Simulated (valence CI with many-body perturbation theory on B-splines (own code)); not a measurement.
# Valence orbitals of Fm86+

Method: valence CI with perturbative core correlation (CI+MBPT): four valence electrons over a frozen Dirac-Fock core [Ne], radial functions for each j: 11 s, 11 p, 10 d, 8 f, 5 g, 2 h, with the one-electron correlation potential Σ1 (screened to all orders), the two-electron term Σ2, the three-electron term Σ3, Breit, model QED; selected single and double excitations, second order for the rest, scaled by the run's own slope (own B-spline code, finite nucleus).

The last digits are not significant, and no measured levels were compared; by estimate large intervals hold to a few tenths of a per cent, small ones and those within an open d or f shell to about a per cent. Among the levels kept, up to 610 cm⁻¹ of a level comes from second order outside the variational space, and about a tenth of that is noise between levels of different J, which matters for small intervals.

These are the spectroscopic orbitals of the CI (the correlating ones are not listed), shaped by the core and the other valence electrons. h is the expectation value of the core's Dirac-Fock operator, without the valence repulsion; Σ1 is computed up to l = 3 at one energy for each symmetry, that of its lowest orbital but kept below the first core excitation, so for empty shells it is not the orbital's own correlation shift; Breit and QED include the response of the core, and the two lowest orbitals of each symmetry also the frequency dependence of Breit exchange, which makes a step in that column.

| Orbital | h (hartree) | Σ1 (cm⁻¹) | Breit (cm⁻¹) | QED (cm⁻¹) | ⟨r⟩ (bohr) |
| --- | --- | --- | --- | --- | --- |
| 3s1/2 | -554.11 | -9093 | 152787 | 135635 | 0.1216 |
| 4s1/2 | -297.54 | -3050 | 57827 | 53743 | 0.2286 |
| 5s1/2 | -184.81 | -1398 | 27149 | 26135 | 0.3708 |
| 6s1/2 | -125.71 | -761 | 15054 | 14629 | 0.5472 |
| 7s1/2 | -90.966 | -461 | 9204 | 8992 | 0.7581 |
| 8s1/2 | -68.844 | -301 | 6034 | 5915 | 1.003 |
| 3p1/2 | -544.38 | -12365 | 257795 | 26723 | 0.1127 |
| 4p1/2 | -293.56 | -4123 | 97846 | 10483 | 0.2212 |
| 5p1/2 | -182.84 | -1904 | 45686 | 5130 | 0.3643 |
| 6p1/2 | -124.6 | -1041 | 25402 | 2881 | 0.5417 |
| 7p1/2 | -90.279 | -632 | 15558 | 1775 | 0.7537 |
| 8p1/2 | -68.39 | -413 | 10213 | 1170 | 1.000 |
| 3p3/2 | -482.96 | -8371 | 110710 | 28876 | 0.1293 |
| 4p3/2 | -268.48 | -3050 | 44040 | 11819 | 0.2434 |
| 5p3/2 | -170.3 | -1463 | 25733 | 5931 | 0.3923 |
| 6p3/2 | -117.46 | -818 | 14601 | 3387 | 0.5756 |
| 7p3/2 | -85.845 | -504 | 9070 | 2112 | 0.7934 |
| 8p3/2 | -65.45 | -333 | 6019 | 1405 | 1.045 |
| 3d3/2 | -472.75 | -11303 | 103522 | -1304 | 0.1093 |
| 4d3/2 | -264.59 | -3331 | 38854 | -30.3 | 0.2249 |
| 5d3/2 | -168.39 | -1507 | 18708 | 85.1 | 0.3750 |
| 6d3/2 | -116.38 | -822 | 10473 | 77.7 | 0.5596 |
| 7d3/2 | -85.177 | -500 | 6457 | 59.0 | 0.7786 |
| 3d5/2 | -460.17 | -8545 | 48767 | 4535 | 0.1140 |
| 4d5/2 | -259.17 | -2486 | 17670 | 2306 | 0.2308 |
| 5d5/2 | -165.6 | -1128 | 8876 | 1256 | 0.3822 |
| 6d5/2 | -114.77 | -618 | 4971 | 747 | 0.5681 |
| 7d5/2 | -84.163 | -377 | 3069 | 477 | 0.7885 |
| 4f5/2 | -257.25 | -2563 | 3862 | -745 | 0.1995 |
| 5f5/2 | -164.64 | -1260 | 2667 | -375 | 0.3517 |
| 6f5/2 | -114.22 | -713 | 1612 | -214 | 0.5384 |
| 7f5/2 | -83.822 | -443 | 1074 | -133 | 0.7596 |
| 4f7/2 | -254.88 | -2277 | 1378 | 517 | 0.2024 |
| 5f7/2 | -163.42 | -1107 | 936 | 272 | 0.3551 |
| 6f7/2 | -113.52 | -624 | 537 | 160 | 0.5423 |
| 7f7/2 | -83.375 | -387 | 357 | 102 | 0.7641 |
| 5g7/2 | -163.26 |  | 90.0 | -209 | 0.3110 |
| 6g7/2 | -113.42 |  | 89.2 | -122 | 0.4985 |
| 7g7/2 | -83.31 |  | 67.8 | -77.5 | 0.7206 |
| 5g9/2 | -162.55 |  | 25.6 | 161 | 0.3132 |
| 6g9/2 | -113 |  | 25.1 | 93.6 | 0.5009 |
| 7g9/2 | -83.05 |  | 18.2 | 59.0 | 0.7233 |
| 6h9/2 | -112.98 |  |  |  | 0.4441 |
| 6h11/2 | -112.71 |  |  |  | 0.4459 |

Among the shells of the start configuration 3s2 3p2, Σ1 is largest in size for 3p1/2, where it is 0.010 % of h.

Lowest root of each symmetry, sizes in configuration state functions:

```
J  Parity  Roots  Reference  Variational  Second order  Change by selected CI (cm⁻¹)  Change by second order (cm⁻¹)
0    even     13         63        22268         32527                        -20127                              0
1    even     19        129        31999         92201                        -16883                            -54
2    even     28        167        31998        165495                        -17502                           -222
3    even     17        124        32000        190039                        -19842                           -234
4    even     13         79        31999        200840                        -17964                           -315
5    even      3         28        31996         69937                        -16887                            -38
0     odd     10         50        23775          7958                        -15280                             -1
1     odd     24        133        31996        103905                        -18947                           -109
2     odd     25        161        31996        126235                        -16656                           -177
3     odd     20        134        32000        181542                        -19168                           -287
4     odd     13         82        31996        152732                        -15248                           -263
5     odd      4         36        32000         70062                        -24128                            -79
6     odd      1         11        19365         71635                        -19393                            -21
```

The calculation behind this needed 1.8 min (wall time) on one thread of Arm Neoverse V2. The host was shared with other jobs.
